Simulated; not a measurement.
cis-V(py)2Cl4 (C10H10Cl4N2V). Charge 0, multiplicity 2. Geometry PBE-D4/def2-SVP.

```xyz
27

C     1.683    0.308   -0.362
C     2.715    1.251   -0.289
C     2.917    2.119   -1.371
C     2.070    2.009   -2.483
C     1.048    1.053   -2.466
C    -1.223    0.393    1.192
C    -1.457    0.652    2.548
C    -1.786   -0.416    3.394
C    -1.861   -1.704    2.847
C    -1.592   -1.880    1.485
Cl   -2.540   -2.712   -1.501
Cl   -0.346   -1.625   -3.649
Cl    0.684   -2.660   -0.616
Cl   -2.050    0.603   -1.831
N     0.860    0.214   -1.425
N    -1.281   -0.849    0.670
V    -0.845   -1.271   -1.510
H     1.516   -0.424    0.443
H     3.355    1.289    0.605
H     3.725    2.866   -1.351
H     2.192    2.657   -3.363
H     0.355    0.933   -3.310
H    -1.007    1.205    0.481
H    -1.391    1.683    2.924
H    -1.985   -0.246    4.463
H    -2.126   -2.576    3.464
H    -1.632   -2.871    1.011
```

Single mean-field runs in def2-TZVP are fitted with def2-universal-jkfit. At HF/STO-3G the charge 0 doublet is spin-contaminated (final ⟨S²⟩ up to 2.68, 0.75 for a pure state). Another isomer (doublet) lies 0.05 eV lower at PBE0-D4/def2-TZVP; other spin states weren't run for this one.

Q: Estimate the α-spin orbital energies around the gap (eV) with HF/STO-3G, PBE-D4/def2-SVP, PBE-D4/def2-TZVP, PBE0-D4/def2-SVP, PBE0-D4/def2-TZVP.

A: 
```json
{"orbital": "HOMO−13", "HF/STO-3G": "-11.29", "PBE-D4/def2-SVP": "-7.98", "PBE-D4/def2-TZVP": "-8.17", "PBE0-D4/def2-SVP": "-9.61", "PBE0-D4/def2-TZVP": "-9.68"}
{"orbital": "HOMO−12", "HF/STO-3G": "-11.19", "PBE-D4/def2-SVP": "-7.85", "PBE-D4/def2-TZVP": "-8.01", "PBE0-D4/def2-SVP": "-9.47", "PBE0-D4/def2-TZVP": "-9.61"}
{"orbital": "HOMO−11", "HF/STO-3G": "-11.08", "PBE-D4/def2-SVP": "-7.80", "PBE-D4/def2-TZVP": "-7.97", "PBE0-D4/def2-SVP": "-9.36", "PBE0-D4/def2-TZVP": "-9.46"}
{"orbital": "HOMO−10", "HF/STO-3G": "-10.96", "PBE-D4/def2-SVP": "-7.71", "PBE-D4/def2-TZVP": "-7.90", "PBE0-D4/def2-SVP": "-9.29", "PBE0-D4/def2-TZVP": "-9.41"}
{"orbital": "HOMO−9", "HF/STO-3G": "-10.89", "PBE-D4/def2-SVP": "-7.56", "PBE-D4/def2-TZVP": "-7.69", "PBE0-D4/def2-SVP": "-8.85", "PBE0-D4/def2-TZVP": "-8.90"}
{"orbital": "HOMO−8", "HF/STO-3G": "-10.70", "PBE-D4/def2-SVP": "-7.54", "PBE-D4/def2-TZVP": "-7.65", "PBE0-D4/def2-SVP": "-8.83", "PBE0-D4/def2-TZVP": "-8.89"}
{"orbital": "HOMO−7", "HF/STO-3G": "-10.35", "PBE-D4/def2-SVP": "-7.29", "PBE-D4/def2-TZVP": "-7.37", "PBE0-D4/def2-SVP": "-8.48", "PBE0-D4/def2-TZVP": "-8.51"}
{"orbital": "HOMO−6", "HF/STO-3G": "-10.29", "PBE-D4/def2-SVP": "-7.19", "PBE-D4/def2-TZVP": "-7.31", "PBE0-D4/def2-SVP": "-8.45", "PBE0-D4/def2-TZVP": "-8.50"}
{"orbital": "HOMO−5", "HF/STO-3G": "-9.49", "PBE-D4/def2-SVP": "-6.67", "PBE-D4/def2-TZVP": "-6.86", "PBE0-D4/def2-SVP": "-7.99", "PBE0-D4/def2-TZVP": "-8.12"}
{"orbital": "HOMO−4", "HF/STO-3G": "-9.49", "PBE-D4/def2-SVP": "-6.66", "PBE-D4/def2-TZVP": "-6.85", "PBE0-D4/def2-SVP": "-7.94", "PBE0-D4/def2-TZVP": "-8.05"}
{"orbital": "HOMO−3", "HF/STO-3G": "-8.96", "PBE-D4/def2-SVP": "-6.30", "PBE-D4/def2-TZVP": "-6.53", "PBE0-D4/def2-SVP": "-7.61", "PBE0-D4/def2-TZVP": "-7.78"}
{"orbital": "HOMO−2", "HF/STO-3G": "-8.96", "PBE-D4/def2-SVP": "-6.25", "PBE-D4/def2-TZVP": "-6.49", "PBE0-D4/def2-SVP": "-7.54", "PBE0-D4/def2-TZVP": "-7.72"}
{"orbital": "HOMO−1", "HF/STO-3G": "-8.93", "PBE-D4/def2-SVP": "-6.14", "PBE-D4/def2-TZVP": "-6.38", "PBE0-D4/def2-SVP": "-7.54", "PBE0-D4/def2-TZVP": "-7.71"}
{"orbital": "HOMO", "HF/STO-3G": "-8.91", "PBE-D4/def2-SVP": "-4.69", "PBE-D4/def2-TZVP": "-4.86", "PBE0-D4/def2-SVP": "-7.18", "PBE0-D4/def2-TZVP": "-7.28"}
{"orbital": "LUMO", "HF/STO-3G": "3.71", "PBE-D4/def2-SVP": "-4.43", "PBE-D4/def2-TZVP": "-4.58", "PBE0-D4/def2-SVP": "-3.83", "PBE0-D4/def2-TZVP": "-3.85"}
{"orbital": "LUMO+1", "HF/STO-3G": "3.84", "PBE-D4/def2-SVP": "-4.22", "PBE-D4/def2-TZVP": "-4.37", "PBE0-D4/def2-SVP": "-3.66", "PBE0-D4/def2-TZVP": "-3.67"}
{"orbital": "LUMO+2", "HF/STO-3G": "4.62", "PBE-D4/def2-SVP": "-2.61", "PBE-D4/def2-TZVP": "-2.76", "PBE0-D4/def2-SVP": "-2.15", "PBE0-D4/def2-TZVP": "-2.21"}
{"orbital": "LUMO+3", "HF/STO-3G": "5.27", "PBE-D4/def2-SVP": "-2.54", "PBE-D4/def2-TZVP": "-2.69", "PBE0-D4/def2-SVP": "-1.79", "PBE0-D4/def2-TZVP": "-1.88"}
{"orbital": "LUMO+4", "HF/STO-3G": "5.36", "PBE-D4/def2-SVP": "-2.54", "PBE-D4/def2-TZVP": "-2.65", "PBE0-D4/def2-SVP": "-1.71", "PBE0-D4/def2-TZVP": "-1.78"}
{"orbital": "LUMO+5", "HF/STO-3G": "5.94", "PBE-D4/def2-SVP": "-2.14", "PBE-D4/def2-TZVP": "-2.28", "PBE0-D4/def2-SVP": "-1.49", "PBE0-D4/def2-TZVP": "-1.54"}
{"orbital": "β HOMO", "HF/STO-3G": "-8.88", "PBE-D4/def2-SVP": "-6.05", "PBE-D4/def2-TZVP": "-6.29", "PBE0-D4/def2-SVP": "-7.43", "PBE0-D4/def2-TZVP": "-7.59"}
{"orbital": "β LUMO", "HF/STO-3G": "4.88", "PBE-D4/def2-SVP": "-3.89", "PBE-D4/def2-TZVP": "-4.06", "PBE0-D4/def2-SVP": "-3.10", "PBE0-D4/def2-TZVP": "-3.17"}
```

Time and hardware: 5 timed runs behind this (inputs of 27 atoms) took 8 to 77 s of wall time each (median 21 s), on one NVIDIA H100 GPU, with 2 threads of AMD EPYC 7R13. Among them: PBE-D4/def2-TZVP single point, 17 s; PBE0-D4/def2-TZVP single point, 21 s; PBE-D4/def2-SVP single point, 24 s; PBE0-D4/def2-SVP single point, 77 s. Launch command: `dft run in.yaml --threads 2 --pin off --events-out ev --progress --plain --max-ram 32768MiB --backend cuda --devices 0, --max-vram 18GiB`. Each time covers all that its run computed. The hosts and some GPUs were shared, and the program was a development build.
